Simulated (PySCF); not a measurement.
This PySCF input asks for the NMR shieldings of SMILES [se]1c(C(=O)O)ccc1, C5H4O2Se; the geometry comes from GFN2-xTB.

```python
import basis_set_exchange as bse
import numpy as np
from pyscf import gto, dft
from pyscf.prop import nmr

atoms = """
O    -2.484011    1.089145    0.389189
C    -1.855141    0.126240    0.031262
O    -2.440280   -1.012179   -0.401635
C    -0.410768   -0.003036   -0.006673
C     0.531967    0.925149    0.351981
C     1.858756    0.484648    0.195484
C     1.980454   -0.786103   -0.285024
Se    0.350798   -1.595457   -0.603149
H    -3.405088   -0.931336   -0.378632
H     0.260152    1.900165    0.717880
H     2.707973    1.101683    0.435858
H     2.906386   -1.299606   -0.472568
"""
names = dict.fromkeys(["O", "C", "Se", "H"], "pcSseg-1")
basis = {el: gto.basis.parse(bse.get_basis(n, elements=[el], fmt="nwchem")) for el, n in names.items()}
mol = gto.M(atom=atoms, basis=basis, charge=0, verbose=0)
mf = dft.RKS(mol, xc="PBE0")
mf.grids.level = 2
mf.grids.alignment = dft.numint.BLKSIZE   # the property module wants whole blocks of grid points
mf.conv_tol = 1e-9
mf.kernel()

calc = nmr.RKS(mf)   # GIAO
C = mf.mo_coeff
Co = C[:, mf.mo_occ > 0]
resp = mf.gen_response(singlet=True, hermi=2)
def vind(x):   # induced exchange potential for any number of trial vectors
    d = np.einsum("pi,xij,qj->xpq", C, 2 * x.reshape(-1, C.shape[1], Co.shape[1]), Co, optimize=True)
    return np.einsum("xpq,pi,qj->xij", resp(d - d.transpose(0, 2, 1)), C, Co, optimize=True).ravel()
mo1, _ = nmr.rhf.solve_mo1(calc, with_cphf=vind)
sigma = calc.kernel(mo1)
for i, s in enumerate(sigma):   # ppm
    w = np.linalg.eigvalsh((s + s.T) / 2)
    print("%2d %-2s iso %8.1f  s11 %8.1f  s22 %8.1f  s33 %8.1f" % (i, mol.atom_pure_symbol(i), w.mean(), *w))
```

Task: What are the results?

Result: 
```
 0 O  iso    -63.9  s11   -268.4  s22   -210.3  s33    287.1
 1 C  iso     21.5  s11    -79.8  s22     71.1  s33     73.3
 2 O  iso    131.5  s11      7.7  s22    125.7  s33    261.1
 3 C  iso     39.7  s11    -29.6  s22     36.8  s33    111.8
 4 C  iso     44.8  s11    -38.1  s22     18.9  s33    153.5
 5 C  iso     51.7  s11    -27.7  s22     36.7  s33    146.2
 6 C  iso     33.9  s11    -65.8  s22     26.6  s33    141.0
 7 Se iso   1122.7  s11    778.2  s22   1165.6  s33   1424.4
 8 H  iso     25.9  s11     20.7  s22     21.8  s33     35.2
 9 H  iso     23.5  s11     20.4  s22     23.1  s33     27.1
10 H  iso     24.3  s11     20.9  s22     24.1  s33     27.9
11 H  iso     23.8  s11     21.0  s22     22.3  s33     28.0
```

These numbers come from an equivalent density-fitted implementation of the same equations, which agrees with the script to about 0.01 ppm for H and up to a few tenths of a ppm for heavy atoms, so last digits may differ.

Relativistic effects, spin–orbit coupling among them, are left out; they matter for Se and for the light atoms bonded to it.

Size and cost of the density-fitted run: 180 basis functions, 14 s wall time on 1 thread of an AMD EPYC 9R45 96-Core, shared host; peak memory 0.88 GiB.
